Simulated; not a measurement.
Reaction (isomerisation): `C[N]([SiH3])[ZnH]` → `N[CH]([SiH3])[ZnH]`

Calculated with an electronic-structure code (gas phase, PBE0-D4/def2-TZVP geometries, no zero-point term in ΔE). CCSD(T)/CBS is the MP2 limit (def2-TZVPP, def2-QZVPP) plus CCSD(T) − MP2 in def2-TZVPP, frozen cores. DFT in def2-TZVPP. B3LYP here is the variant with VWN-RPA as its local correlation; programs differ in this. Scalar relativity is left out up to krypton. One conformer a species, not always the lowest.

Question: Is it downhill or uphill in electronic energy at CCSD(T)/CBS, and by how much? (An estimate is asked.)

Answer: Computed: Uphill: ΔE = +119.2 kJ/mol.

Question: What do these levels give: PBE-D4, PBE0-D4, B3LYP-D4, B2PLYP, PBE, PBE0, HF/def2-TZVPP, MP2/def2-TZVPP, SCS-MP2/def2-TZVPP, CCSD/def2-TZVPP, CCSD(T)/def2-TZVPP, HF/CBS(def2)? (Best estimate.)

Answer: the program gave: PBE-D4 100.4, PBE0-D4 107.8, B3LYP-D4 116.2, B2PLYP 121.3, PBE 99.8, PBE0 107.3, HF/def2-TZVPP 137.1, MP2/def2-TZVPP 125.2, SCS-MP2/def2-TZVPP 128.0, CCSD/def2-TZVPP 123.3, CCSD(T)/def2-TZVPP 121.0, HF/CBS(def2) 139.7 kJ/mol.

Largest T1 diagnostic among the species: 0.015.

From PBE to PBE0 (25 % exact exchange), in def2-TZVPP and without D4, ΔE moves by +7.5 kJ/mol. In def2-TZVPP, CCSD(T) changes the Hartree–Fock value by −16.1 kJ/mol (the triples alone add −2.3 kJ/mol) and MP2 changes it by −11.9 kJ/mol.

Wall times of runs on species here (11 atoms): PBE-D4/def2-TZVPP single point (2 runs), 1.6 to 3 s each; PBE0-D4/def2-TZVPP single point (2 runs), 1.9 to 4 s each; PBE0-D4/def2-TZVP relaxation (2 runs), 25 to 33 s each; PBE0-D4/def2-TZVP vibrational analysis, 85 s. They ran on 4 threads of Arm Neoverse V1 or Intel Xeon 6985P-C. The hosts were shared with other jobs. The program was a development build.
